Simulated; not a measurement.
Two isomers of CH3BN2O: A = `NB1N=C1O`, B = `N#CB(N)O`.

Calculated with an electronic-structure code (gas phase, PBE0-D4/def2-TZVP geometries, no zero-point term in ΔE). CBS: MP2 limit from def2 TZ/QZ plus the TZ coupled-cluster correction, frozen cores. Functionals use def2-TZVPP. B3LYP here is the variant with VWN-RPA as its local correlation; programs differ in this. One conformer a species, not always the lowest.

(1) Which is lower in electronic energy at CCSD(T)/CBS, and by how much? (Best estimate.)

(2) Give E(B) − E(A) in kcal/mol with B3LYP, CCSD(T)/def2-TZVPP, BLYP-D4, HF/def2-TZVPP, B3LYP-D4, PBE0-D4, r2SCAN-D4. (An estimate is asked.)

(3) Does the order hold for the free energy at 298.15 K (harmonic terms from PBE0-D4)? (Best estimate.)

Largest T1 diagnostic: 0.013.

Results:

(1) The calculation gave: B, by 58.3 kcal/mol.

(2) The program gave: B3LYP -55.4, CCSD(T)/def2-TZVPP -59.2, BLYP-D4 -55.9, HF/def2-TZVPP -60.8, B3LYP-D4 -55.4, PBE0-D4 -48.9, r2SCAN-D4 -51.9. None reverses the order clearly.

(3) Computed: Yes: G(B) − G(A) = -59.1 kcal/mol, for one conformer each.

From r2SCAN to r2SCAN0 (25 % exact exchange), in def2-TZVPP and without D4, E(B) − E(A) moves by +0.7 kcal/mol. Leaving LDA and LC-ωPBE aside and taking each functional with its dispersion term where it has one, the values, not all of them listed here, spread over 9.5 kcal/mol, from B2PLYP to PBE-D4. LDA lies +5.8 kcal/mol from PBE without D4.

Wall-clock times of runs on species here (8 atoms): BLYP-D4/def2-TZVPP single point (2 runs), 2.1 to 2.3 s each; PBE0-D4/def2-TZVPP single point (2 runs), 2.7 s each; r2SCAN-D4/def2-TZVPP single point (2 runs), 4.4 to 4.6 s each; PBE0-D4/def2-TZVP vibrational analysis (2 runs), 1.7 to 1.9 min each. They ran on 2 threads of Arm Neoverse V1. The hosts were shared, and the program was a development build.
